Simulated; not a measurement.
Geometry optimisation, RKS BHLYP-D4/def2-SVP.

The input (input.yaml):

```yaml
crystal:
  periodic: [false, false, false]
  atoms:
    - { symbol: Ga, position_ang: [0.22025, -0.704411, -0.382207] }
    - { symbol: H, position_ang: [-0.115897, 0.244449, 2.199493] }
    - { symbol: Cl, position_ang: [1.997486, 0.433542, -0.762819] }
    - { symbol: C, position_ang: [-1.543427, -0.230271, -1.07587] }
    - { symbol: H, position_ang: [-2.213531, -1.064416, -0.850036] }
    - { symbol: H, position_ang: [-1.895743, 0.625195, -0.489251] }
    - { symbol: C, position_ang: [-1.546893, 0.105115, -2.564338] }
    - { symbol: H, position_ang: [-2.554137, 0.36752, -2.904019] }
    - { symbol: H, position_ang: [-0.892885, 0.951443, -2.789816] }
    - { symbol: H, position_ang: [-1.211542, -0.738556, -3.176218] }
    - { symbol: Cl, position_ang: [0.576968, -2.565271, 0.75952] }
    - { symbol: H, position_ang: [0.01155, -0.45804, 2.134861] }
basis:
  gaussian: { orbitals: def2-SVP }
hamiltonian:
  xc: { name: BHLYP }
  dispersion: d4
relax:
  f_tol: 0.03
  max_steps: 50
```

Command:

```bash
$ dft run input.yaml --threads 4 --pin off --max-ram 5120MiB --backend cpu --events-out ev --progress --plain --runs-dir out
```

**Question.** Where does it end, and by what steps?

**Answer.** It converged. The force dipped under the threshold on the way, but the program's further checks kept it going. After 35 steps the energy has fallen by 0.134 eV; H2 moved furthest, 1.52 Å.

```json
{"step": "0", "energy less start (eV)": "0.0000", "largest force component (eV/Å)": "1.618", "accepted": "yes"}
{"step": "2", "energy less start (eV)": "-0.0970", "largest force component (eV/Å)": "0.188", "accepted": "yes"}
{"step": "4", "energy less start (eV)": "-0.0922", "largest force component (eV/Å)": "0.304", "accepted": "no"}
{"step": "6", "energy less start (eV)": "-0.1058", "largest force component (eV/Å)": "0.071", "accepted": "yes"}
{"step": "8", "energy less start (eV)": "-0.1075", "largest force component (eV/Å)": "0.024", "accepted": "yes"}
{"step": "10", "energy less start (eV)": "-0.1091", "largest force component (eV/Å)": "0.107", "accepted": "yes"}
{"step": "12", "energy less start (eV)": "-0.1104", "largest force component (eV/Å)": "0.161", "accepted": "yes"}
{"step": "14", "energy less start (eV)": "-0.1125", "largest force component (eV/Å)": "0.063", "accepted": "yes"}
{"step": "16", "energy less start (eV)": "-0.1148", "largest force component (eV/Å)": "0.104", "accepted": "yes"}
{"step": "18", "energy less start (eV)": "-0.1175", "largest force component (eV/Å)": "0.085", "accepted": "yes"}
{"step": "20", "energy less start (eV)": "-0.1195", "largest force component (eV/Å)": "0.040", "accepted": "yes"}
{"step": "22", "energy less start (eV)": "-0.1218", "largest force component (eV/Å)": "0.106", "accepted": "yes"}
{"step": "24", "energy less start (eV)": "-0.1249", "largest force component (eV/Å)": "0.093", "accepted": "yes"}
{"step": "26", "energy less start (eV)": "-0.1270", "largest force component (eV/Å)": "0.105", "accepted": "yes"}
{"step": "28", "energy less start (eV)": "-0.1305", "largest force component (eV/Å)": "0.072", "accepted": "yes"}
{"step": "30", "energy less start (eV)": "-0.1324", "largest force component (eV/Å)": "0.064", "accepted": "yes"}
{"step": "32", "energy less start (eV)": "-0.1336", "largest force component (eV/Å)": "0.072", "accepted": "yes"}
{"step": "34", "energy less start (eV)": "-0.1339", "largest force component (eV/Å)": "0.043", "accepted": "yes"}
{"step": "35", "energy less start (eV)": "-0.1340", "largest force component (eV/Å)": "0.009", "accepted": "yes"}
```

```xyz
12
Properties=species:S:1:pos:R:3
Ga 0.150 -1.261 -0.332
H 0.288 1.041 0.974
Cl 2.023 -0.505 -1.074
C -1.550 -0.809 -1.182
H -1.832 -1.682 -1.781
H -2.298 -0.737 -0.387
C -1.509 0.451 -2.036
H -2.477 0.637 -2.510
H -1.263 1.335 -1.441
H -0.760 0.379 -2.828
Cl 0.333 -2.639 1.305
H -0.272 0.755 1.391
```

Whether the end is a true minimum wasn't checked by a vibrational analysis.

The run took 56 s on 4 threads of Intel(R) Xeon(R) 6975P-C (Granite Rapids) (shared host), peak memory 0.38 GiB.
